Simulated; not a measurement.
Calculation: PBE-D3(BJ)/def2-SVP // B3LYP-D3(BJ)/def2-SVP run with an electronic-structure code. Gas-phase values, no solvent.

Reference species: adamantane-like cage (HSi)3(phenylSi)O6 (neutral, multiplicity 1).

```json
{
  "HOMO–LUMO gap": "4.75 eV",
  "dipole_moment": "1.72 D",
  "HOMO": "-6.60 eV"
}
```

After one change: the HOMO–LUMO gap rises by 2.61 eV; the dipole moment increases by 0.22 D; the HOMO decreases by 1.23 eV.

Problem. What was changed between the two runs? The new species is one of these.
(A) adamantane-like cage (HSi)3(isopropylSi)O6
(B) adamantane-like cage (HSi)3(tert-butylSi)O6
(C) adamantane-like cage (HSi)3(trifluoromethylSi)O6
(D) adamantane-like cage (HSi)3(methylSi)O6

Solution. C, adamantane-like cage (HSi)3(trifluoromethylSi)O6
